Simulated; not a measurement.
Question: Bh, 107 electrons, occupied as [Rn] 5f14 6d5 7s2. All-electron calculation, scalar-relativistic Kohn-Sham, exchange-only LDA, spin-unpolarised, spherical densities, finite nucleus; Fermi nuclear charge, rms radius 5.97 fm (estimated from 0.836 A^(1/3) + 0.57 fm). Program: a radial shooting solver on a logarithmic mesh with Libxc functionals. Some entries of the table are withheld. Estimate them.

| orbital | occ. | eigenvalue (hartree) | <1/r> (bohr^-1) |
|---|---|---|---|
| 1s | 2 | -6237.809 | 166.7 |
| 2s | 2 | -1241.789 | (1) |
| 2p | 6 | -962.9537 | 29.46 |
| 3s | 2 | -328.2217 | 14.20 |
| 3p | 6 | -253.2711 | 11.50 |
| 3d | 10 | -203.0967 | 10.43 |
| 4s | 2 | -90.99078 | 6.227 |
| 4p | 6 | -66.68078 | 5.188 |
| 4d | 10 | -47.57800 | 4.659 |
| 4f | 14 | -29.14768 | 4.312 |
| 5s | 2 | -22.28736 | 2.932 |
| 5p | 6 | -14.28789 | 2.436 |
| 5d | 10 | -7.49696 | 2.065 |
| 6s | 2 | -3.54607 | 1.282 |
| 6p | 6 | -1.57079 | (2) |
| 5f | 14 | -1.28242 | 1.574 |
| 7s | 2 | -0.23747 | 0.4342 |
| 6d | 5 | -0.12943 | 0.5854 |

Answer: 
(1) 2s <1/r> (bohr^-1): 39.38
(2) 6p <1/r> (bohr^-1): 0.9795

Cost: the calculation behind this took 2.9 s (wall time) on one thread (processor not recorded).
